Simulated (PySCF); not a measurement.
PySCF input (M06-L/def2-TZVPD):

```python
from pyscf import gto, scf, dft

mol = gto.M(
    atom='''
    Ge   -0.00000000   -0.00000000   -0.76210370
    Cl    0.00000000    0.00000000    1.43454814
    ''',
    basis='def2-tzvpd',
    charge=0,
    spin=1,
    symmetry='C2v',
    verbose=4,
)

mf = dft.UKS(mol, xc='m06l').density_fit(auxbasis='def2-universal-jkfit')
mf.grids.level = 4
mf.conv_tol = 1e-9
mf.max_cycle = 100
mf.max_memory = 1500
mf.kernel()
if not mf.converged:
    mf = mf.newton()
    mf.kernel(mf.make_rdm1())
mf.analyze()
```

Output:

```
PySCF version 2.14.0

[INPUT] verbose = 4
[INPUT] num. atoms = 2
[INPUT] num. electrons = 49
[INPUT] charge = 0
[INPUT] spin (= nelec alpha-beta = 2S) = 1
[INPUT] symmetry C2v subgroup None
[INPUT] Mole.unit = angstrom
[INPUT] Symbol           X                Y                Z      unit          X                Y                Z       unit  Magmom
[INPUT]  1 Ge     0.000000000000   0.000000000000  -0.762103700000 AA    0.000000000000   0.000000000000  -1.440167271518 Bohr   0.0
[INPUT]  2 Cl     0.000000000000   0.000000000000   1.434548140000 AA    0.000000000000   0.000000000000   2.710903097104 Bohr   0.0

nuclear repulsion = 131.050536775313
point group symmetry = Coov, use subgroup C2v
symmetry origin: [ 0.00000000e+00  0.00000000e+00 -7.71316906e-10]
symmetry axis x: [1. 0. 0.]
symmetry axis y: [0. 1. 0.]
symmetry axis z: [0. 0. 1.]
num. orbitals of irrep A1 = 44
num. orbitals of irrep A2 = 10
num. orbitals of irrep B1 = 23
num. orbitals of irrep B2 = 23
number of shells = 34
number of NR pGTOs = 178
number of NR cGTOs = 100
basis = def2-tzvpd
ecp = {}

******** <class 'pyscf.df.df_jk.DFSymAdaptedUKS'> ********
method = DFSymAdaptedUKS
initial guess = minao
damping factor = 0
level_shift factor = 0
DIIS = <class 'pyscf.scf.diis.CDIIS'>
diis_start_cycle = 1
diis_space = 8
diis_damp = 0
SCF conv_tol = 1e-09
SCF conv_tol_grad = None
SCF max_cycles = 100
direct_scf = False
number electrons alpha = 25  beta = 24
XC library pyscf.dft.libxc version 7.1.2
    S. Lehtola, C. Steigemann, M. J. T. Oliveira, and M. A. L. Marques,  SoftwareX 7, 1–5 (2018)
XC functionals = m06l
    Y. Zhao and D. G. Truhlar,  J. Chem. Phys. 125, 194101 (2006)
    Y. Zhao and D. G. Truhlar,  J. Chem. Phys. 125, 194101 (2006)
    Y. Zhao and D. G. Truhlar,  Theor. Chem. Acc. 120, 215 (2008)
radial grids:
    Treutler-Ahlrichs [JCP 102, 346 (1995); DOI:10.1063/1.469408] (M4) radial grids

becke partition: Becke, JCP 88, 2547 (1988); DOI:10.1063/1.454033
pruning grids: <function nwchem_prune>
grids dens level: 4
symmetrized grids: C2v
atomic radii adjust function: <function treutler_atomic_radii_adjust>
small_rho_cutoff = 0
Freeze 0 electrons in irreps []
    49 free electrons in irreps A1 A2 B1 B2
[...]
beta  HOMO (A1) = -0.29670217355973  LUMO (B2) = -0.127965003574925
  HOMO = -0.153938758503  LUMO = -0.135857142024  gap/eV = 0.49203
Extra cycle  E= -2537.15399862214  delta_E= -5e-12  |g|= 5.97e-06  |ddm|= 1.68e-05
converged SCF energy = -2537.15399862214  <S^2> = 0.75295261  2S+1 = 2.0029504
**** SCF Summaries ****
Total Energy =                       -2537.153998622140989
Nuclear Repulsion Energy =             131.050536775313475
One-electron Energy =                -3791.754011925283521
Two-electron Energy =                 1123.549476527829256
Two-electron Coulomb Energy =         1230.818569086103025
DFT Exchange-Correlation Energy =     -107.269092558273812
HOMO-LUMO gap [eV] =                     0.492025845855357
Wave-function symmetry = B1
alpha occupancy for each irrep:     A1   A2   B1   B2
                                    13    1    6    5
beta  occupancy for each irrep:     A1   A2   B1   B2
                                    13    1    5    5
**** MO energy ****
alpha MO #1 (A1 #1), energy= -398.098544768162 occ= 1
alpha MO #2 (A1 #2), energy= -101.169585017078 occ= 1
alpha MO #3 (A1 #3), energy= -49.6957543697711 occ= 1
alpha MO #4 (B2 #1), energy= -44.1181761101373 occ= 1
alpha MO #5 (A1 #4), energy= -44.1158947966673 occ= 1
alpha MO #6 (B1 #1), energy= -44.1154261100122 occ= 1
alpha MO #7 (A1 #5), energy= -9.39934105293614 occ= 1
alpha MO #8 (A1 #6), energy= -7.10398687123689 occ= 1
alpha MO #9 (B2 #2), energy= -7.10104743855651 occ= 1
alpha MO #10 (B1 #2), energy= -7.09980488371217 occ= 1
alpha MO #11 (A1 #7), energy= -6.24608618860221 occ= 1
alpha MO #12 (B2 #3), energy= -4.37403229835766 occ= 1
alpha MO #13 (A1 #8), energy= -4.36670587863456 occ= 1
alpha MO #14 (B1 #3), energy= -4.36263440569883 occ= 1
alpha MO #15 (A1 #9), energy= -1.16061799798218 occ= 1
alpha MO #16 (B2 #4), energy= -1.15912782255746 occ= 1
alpha MO #17 (A2 #1), energy= -1.15647173184295 occ= 1
alpha MO #18 (A1 #10), energy= -1.1511232305256 occ= 1
alpha MO #19 (B1 #4), energy= -1.1509108951402 occ= 1
alpha MO #20 (A1 #11), energy= -0.781534719473136 occ= 1
alpha MO #21 (A1 #12), energy= -0.467455326250274 occ= 1
alpha MO #22 (B2 #5), energy= -0.311669663162657 occ= 1
alpha MO #23 (A1 #13), energy= -0.309756435607046 occ= 1
alpha MO #24 (B1 #5), energy= -0.308058847256028 occ= 1
alpha MO #25 (B1 #6), energy= -0.153938758502582 occ= 1
alpha MO #26 (B2 #6), energy= -0.135857142024328 occ= 0
alpha MO #27 (A1 #14), energy= -0.028392173728303 occ= 0
alpha MO #28 (A1 #15), energy= 0.0290033511916212 occ= 0
alpha MO #29 (A1 #16), energy= 0.0524845789766041 occ= 0
alpha MO #30 (B2 #7), energy= 0.0545693952275705 occ= 0
alpha MO #31 (B1 #7), energy= 0.0561308173923933 occ= 0
alpha MO #32 (A2 #2), energy= 0.0845161660951157 occ= 0
alpha MO #33 (A1 #17), energy= 0.0853397947832769 occ= 0
alpha MO #34 (A1 #18), energy= 0.107422306687515 occ= 0
alpha MO #35 (B1 #8), energy= 0.112311461953437 occ= 0
alpha MO #36 (B2 #8), energy= 0.11563545344052 occ= 0
alpha MO #37 (A1 #19), energy= 0.169639933923776 occ= 0
alpha MO #38 (A1 #20), energy= 0.209246111871003 occ= 0
alpha MO #39 (A2 #3), energy= 0.209538513862594 occ= 0
alpha MO #40 (B2 #9), energy= 0.214639716359114 occ= 0
alpha MO #41 (B1 #9), energy= 0.21782779390553 occ= 0
alpha MO #42 (A1 #21), energy= 0.246170807192716 occ= 0
alpha MO #43 (A2 #4), energy= 0.284109556436841 occ= 0
alpha MO #44 (A1 #22), energy= 0.294856671962766 occ= 0
alpha MO #45 (A1 #23), energy= 0.350406983401854 occ= 0
alpha MO #46 (B1 #10), energy= 0.352543796273038 occ= 0
alpha MO #47 (B2 #10), energy= 0.357065478046419 occ= 0
alpha MO #48 (B1 #11), energy= 0.368021903867993 occ= 0
alpha MO #49 (B2 #11), energy= 0.38369868515009 occ= 0
alpha MO #50 (A1 #24), energy= 0.460076689260617 occ= 0
alpha MO #51 (A1 #25), energy= 0.484174872349559 occ= 0
alpha MO #52 (B2 #12), energy= 0.516385842390541 occ= 0
alpha MO #53 (B1 #12), energy= 0.51965928204358 occ= 0
alpha MO #54 (B2 #13), energy= 0.59679988050109 occ= 0
alpha MO #55 (B1 #13), energy= 0.598885030998064 occ= 0
alpha MO #56 (A1 #26), energy= 0.600539539330175 occ= 0
alpha MO #57 (A2 #5), energy= 0.600555271637159 occ= 0
alpha MO #58 (A1 #27), energy= 0.607403751388709 occ= 0
alpha MO #59 (A1 #28), energy= 0.709110418724062 occ= 0
alpha MO #60 (A2 #6), energy= 0.98843946587902 occ= 0
alpha MO #61 (B1 #14), energy= 0.996920436317817 occ= 0
alpha MO #62 (A1 #29), energy= 0.999843952264651 occ= 0
alpha MO #63 (B2 #14), energy= 1.00910602515809 occ= 0
alpha MO #64 (B2 #15), energy= 1.0188519928278 occ= 0
alpha MO #65 (B1 #15), energy= 1.02292838016803 occ= 0
alpha MO #66 (A1 #30), energy= 1.04282637107807 occ= 0
alpha MO #67 (A1 #31), energy= 1.04534236674603 occ= 0
alpha MO #68 (A2 #7), energy= 1.0461745852124 occ= 0
alpha MO #69 (A1 #32), energy= 1.16040865647656 occ= 0
alpha MO #70 (B1 #16), energy= 1.21580568343577 occ= 0
alpha MO #71 (B2 #16), energy= 1.21814087538913 occ= 0
alpha MO #72 (A1 #33), energy= 1.4275630184302 occ= 0
alpha MO #73 (A1 #34), energy= 1.97422013759294 occ= 0
alpha MO #74 (A2 #8), energy= 1.97442131742334 occ= 0
alpha MO #75 (B1 #17), energy= 2.01034210897277 occ= 0
alpha MO #76 (B2 #17), energy= 2.01124587130068 occ= 0
alpha MO #77 (A1 #35), energy= 2.02615354049237 occ= 0
alpha MO #78 (B1 #18), energy= 2.11978946000576 occ= 0
alpha MO #79 (B2 #18), energy= 2.1198611055067 occ= 0
alpha MO #80 (A2 #9), energy= 2.14627879656296 occ= 0
alpha MO #81 (A1 #36), energy= 2.14649974580485 occ= 0
alpha MO #82 (B2 #19), energy= 2.32943472168581 occ= 0
alpha MO #83 (B1 #19), energy= 2.33024891916982 occ= 0
alpha MO #84 (B1 #20), energy= 2.42926991006724 occ= 0
alpha MO #85 (B2 #20), energy= 2.43719889203586 occ= 0
alpha MO #86 (A1 #37), energy= 2.4527841157544 occ= 0
alpha MO #87 (A1 #38), energy= 2.73629826789344 occ= 0
alpha MO #88 (A2 #10), energy= 2.74175273213036 occ= 0
alpha MO #89 (A1 #39), energy= 2.74660438588536 occ= 0
alpha MO #90 (B2 #21), energy= 2.84410584548444 occ= 0
alpha MO #91 (A1 #40), energy= 2.84869191940927 occ= 0
alpha MO #92 (B1 #21), energy= 2.85380809111989 occ= 0
alpha MO #93 (B2 #22), energy= 3.7369779078482 occ= 0
alpha MO #94 (B1 #22), energy= 3.74457285441061 occ= 0
alpha MO #95 (A1 #41), energy= 4.32401493262846 occ= 0
alpha MO #96 (A1 #42), energy= 5.18901596365553 occ= 0
alpha MO #97 (B2 #23), energy= 10.8808434065764 occ= 0
alpha MO #98 (B1 #23), energy= 10.8844082631211 occ= 0
alpha MO #99 (A1 #43), energy= 11.1951071517116 occ= 0
alpha MO #100 (A1 #44), energy= 25.0923275298723 occ= 0
beta  MO #1 (A1 #1), energy= -398.097346841212 occ= 1
beta  MO #2 (A1 #2), energy= -101.169010284871 occ= 1
```
